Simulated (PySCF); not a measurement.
Input of a run (PBE0-D3(BJ)/def2-SVP geometry optimisation, gas phase, def2 core potentials past Kr (PySCF 2.14.0)), started from GFN2-xTB:
```
{"job": {"xc": "PBE0", "basis": "def2-SVP", "d3": "d3bj", "grid": 1, "maxiter": 40, "shake": 0.03, "kind": "geom"}, "charge": 0, "multiplicity": 1}
Zr     0.046150    -0.069290    -1.521100
C     -1.208180    -0.106880     0.740490
C     -0.507720     1.101180     0.732920
C      1.023930     0.781360     0.721810
C      1.021290    -0.657080     0.696190
C     -0.287070    -1.157600     0.735700
H     -2.234500    -0.180660     0.894710
H     -0.807060     2.119490     0.893620
H      1.741980     1.486340     0.920110
H      1.939460    -1.210520     0.880510
H     -0.556870    -2.226750     0.905840
H      1.718880    -0.004700    -2.186970
H     -0.953400     1.546590    -2.203640
H     -0.956330    -1.465320    -2.167000
```

Output (energies in Eh, forces in Eh/bohr):
```
step   0  E = -241.94015582  max force = 0.137108
step   1  E = -241.97012686  max force = 0.028805
step   2  E = -241.97533382  max force = 0.015733
step   3  E = -241.97832302  max force = 0.010466
step   4  E = -241.97937482  max force = 0.004597
step   5  E = -241.97955729  max force = 0.001907
step   6  E = -241.97974505  max force = 0.001983
step   7  E = -241.97983438  max force = 0.001668
step   8  E = -241.97986427  max force = 0.000754
step   9  E = -241.97987905  max force = 0.000359
optimisation converged
```

**Question.** Summarise the run.

**Answer.** The energy falls by 1.081 eV over 10 energy and gradient evaluations, the largest force component goes from 0.1371 to 3.6e-04 Eh/bohr, and the atoms move by 0.179 Å rms after alignment. The bond that changes most is Zr1–H13 (ends: zirconium bonded to 5 C and 3 H; hydrogen on zirconium), which shortens by 0.156 Å. Bonds longer at the end by more than 0.005 Å: 8 of 18; shorter: 9. Among the angles that change most is Zr1–C4–H9, from 131.1° to 117.7°. Among the dihedrals that turn most is H9–C4–C5–C6, from 163° to -179°. The energy never rose by more than 1e-6 Eh on the way. The first step brought 75 % of the lowering.

**Question.** What are the final bond lengths?

**Answer.** Zr1–C2 2.474 Å, Zr1–C3 2.483 Å, Zr1–C4 2.468 Å, Zr1–C5 2.470 Å, Zr1–C6 2.479 Å, Zr1–H12 1.865 Å, Zr1–H13 1.863 Å, Zr1–H14 1.864 Å, C2–C3 1.416 Å, C2–C6 1.416 Å, C2–H7 1.090 Å, C3–C4 1.416 Å, C3–H8 1.088 Å, C4–C5 1.416 Å, C4–H9 1.090 Å, C5–C6 1.417 Å, C5–H10 1.089 Å, C6–H11 1.088 Å. Numbering counts from 1 in the input's order; the species is ZrCpH3, `[H][Zr+]1234([H])([H])<-[cH]5[cH]->1[cH]->2[cH-]->3[cH]->45`.

The run used 141 basis functions and 71 SCF cycles in all.

Whether it is a minimum is left open (no frequencies).

Timing: the PBE0-D3(BJ)/def2-SVP geometry optimisation behind this (14 atoms in its input) needed 75 s of wall time on one thread of Intel Xeon 6975P-C, with a peak memory of 0.56 GiB. The host was shared with other jobs.
